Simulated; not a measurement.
Input and output for `C[Se][Hf]([OH])([OH])[OH]`.

```yaml
crystal:
  periodic: [false, false, false]
  atoms:
    - {symbol: C, position_ang: [0.116236, -2.345289, -0.183913]}
    - {symbol: Se, position_ang: [1.550332, -1.142269, 0.498239]}
    - {symbol: Hf, position_ang: [-0.111954, 0.859441, 0.074892]}
    - {symbol: O, position_ang: [-0.441015, 0.974655, -1.547822]}
    - {symbol: O, position_ang: [-1.531898, 0.806483, 0.718353]}
    - {symbol: O, position_ang: [1.245402, 2.400170, 0.860532]}
    - {symbol: H, position_ang: [-0.408356, -2.110549, -1.115218]}
    - {symbol: H, position_ang: [0.872164, -3.306627, -0.112860]}
    - {symbol: H, position_ang: [-0.497773, -2.212959, 0.734523]}
    - {symbol: H, position_ang: [-0.089376, 1.404328, -2.693137]}
    - {symbol: H, position_ang: [-2.494258, 0.700056, 1.341030]}
    - {symbol: H, position_ang: [1.401198, 3.361911, 1.131807]}
basis:
  gaussian: {orbitals: ANO-RCC-VTZP}
total_charge: -1
magnetization: {spin_polarized: true, initial_magnetization: 1}
hamiltonian: {xc: {name: wB97X-V}}
```

```sh
$ dft run in.yaml --threads 2 --pin off --events-out ev --progress --plain --max-ram 32768MiB --backend cuda --devices 0, --max-vram 18GiB
```

Output, abridged:

```
Functional definition: wB97X-V
2826 factors; their error is unknown
539 factors; integrals over basis functions are off by at most 7.8e-6 eV
mean field evaluation 1: about -483736.6872 eV, gradient 5.7e1 eV
mean field evaluation 2: about -483729.7198 eV, gradient 8.9e1 eV
mean field evaluation 4: about -483745.8200 eV, gradient 3.8e0 eV
mean field evaluation 8: about -483746.1074 eV, gradient 5.5e-1 eV
mean field evaluation 16: about -483746.8376 eV, gradient 6.2e-2 eV
mean field evaluation 32: about -483746.8377 eV, gradient 2.2e-5 eV
mean field -483746.83767519 eV, -17777.3683891798 hartree, gradient 2.2e-5 eV, S^2 0.751251; 2 other end points of the search recorded, 0 dependent functions left out
reference -483746.83767350 eV, -17777.3683891177 hartree; 72, 71 occupied and 279, 280 virtual orbitals, 2826 factors
Total energy: -483746.83767350 eV, -17777.3683891177 hartree
Relativity: scalar
```

Run time 26 s (2 threads of an AMD EPYC 7R13 on a shared host and a share of an NVIDIA H100 80 GB); peak host memory 1.4 GiB.
